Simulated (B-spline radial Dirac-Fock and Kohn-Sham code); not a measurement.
**Rn¹⁸⁺: scattering cross sections and density moments**

System: the Rn¹⁸⁺ ion in the configuration [Xe] 4f14.

Method: Dirac-Fock orbitals of the configuration average with a finite nucleus. Computed with a B-spline atomic structure program.

- Sum of ⟨r⟩: 22.09 bohr
- Sum of ⟨r²⟩: 11.70 bohr²
- Sum of ⟨1/r⟩: 684.79 per bohr
- Langevin diamagnetic susceptibility: -9.26 × 10⁻⁶ cm³/mol
- Lamb shielding (α²/3)Σ⟨1/r⟩: 12160 ppm

Coherent scattering is the Thomson cross section weighted by f₀², without anomalous dispersion; incoherent scattering is Klein-Nishina weighted by S. The Lamb formula is the non-relativistic shielding expression. Electron correlation is left out. A dash stands where the photon energy is too low for the impulse approximation behind that column.

```
hν (keV)  coherent (b)  incoherent (b)  incoherent per electron (b)
       2          2978               –                            –
       5          2558           3.098                       0.0456
 17.4793          1012           13.32                        0.196
      20         862.5           14.76                        0.217
      30         513.4           19.28                        0.283
      50         248.1           24.10                        0.354
     200         24.17           24.95                        0.367
     500         4.455           19.01                        0.280
```

Incoherent scattering overtakes coherent scattering between 50 and 200 keV.
